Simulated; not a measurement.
The multiplicity was assumed; other spin states weren't computed.

B3LYP has the VWN-RPA correlation part, as in Gaussian. 

Cartesian coordinates (Å):
```xyz
22

Cu     1.4746     0.0004     0.0153
Cu    -1.4737    -0.0002    -0.0162
O     -0.0018     1.2538     0.1864
O      0.0027    -1.2541    -0.1853
H      0.0049     2.0081    -0.4241
H     -0.0033    -2.0071     0.4268
N      2.8384     1.4724     0.3426
H      3.1902     1.9341    -0.5036
H      2.3777     2.2037     0.8951
H      3.6702     1.1975     0.8757
N      2.8454    -1.4713    -0.2820
H      3.1800    -1.9323     0.5716
H      2.3964    -2.2032    -0.8434
H      3.6880    -1.1965    -0.7982
N     -2.8458     1.4722     0.2727
H     -3.1763     1.9310    -0.5837
H     -3.6908     1.1991     0.7856
H     -2.3992     2.2055     0.8341
N     -2.8385    -1.4734    -0.3339
H     -3.1879    -1.9317     0.5152
H     -3.6719    -1.2010    -0.8659
H     -2.3792    -2.2069    -0.8847
```
Charge +2, spin multiplicity 3.

### Question
Estimate the highest occupied spin orbital and total energy that B3LYP-D3(BJ)/def2-TZVP // r2SCAN-D4/def2-SVP returns for this input.

### Answer

| Quantity | Value |
|---|---|
| highest occupied spin orbital | -14.31 eV |
| total energy | -3658.8547 Ha |
